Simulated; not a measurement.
The numbers below are computed, except where a source is named.
Initial-state core-level shifts of neutral bohrium when its valence configuration changes from [Rn] 5f14 6d5 7s2. Code: a radial shooting solver on a logarithmic mesh with Libxc functionals. Model: Dirac Kohn-Sham, BLYP, spin-unpolarised, spherical densities, point nucleus; open shells are shared between the two j in proportion to 2j + 1. Shifts are changes of the shell-averaged eigenvalues in eV (positive: less bound).

5f14 6d6 7s1: 4d +1.140; 4f +1.138; 5d +1.152; 6p +1.042
5f14 6d4.5 7s2 7p0.5: 4d -1.677; 4f -1.676; 5d -1.680; 6p -1.606
5f14 6d4 7s2 7p1: 4d -3.368; 4f -3.366; 5d -3.373; 6p -3.208
5f12 6d4.5 7s2 7p2.5: 4d -25.116; 4f -25.292; 5d -22.700; 6p -14.055
5f14 6d4.5 7s1 7p1.5: 4d -3.550; 4f -3.550; 5d -3.548; 6p -3.447
5f13 6d6 7s2: 4d -7.769; 4f -7.854; 5d -6.657; 6p -2.726
5f14 6d5 7s1 7p1: 4d -1.949; 4f -1.949; 5d -1.945; 6p -1.931
5f13 6d4 7s2 7p2: 4d -14.935; 4f -15.016; 5d -13.808; 6p -9.434
5f12 6d6.5 7s2 7p0.5: 4d -17.646; 4f -17.825; 5d -15.273; 6p -7.184

Run times: 10 timed runs behind this needed 0.22 to 0.26 s of wall time each (median 0.24 s), on one thread (processor not recorded).
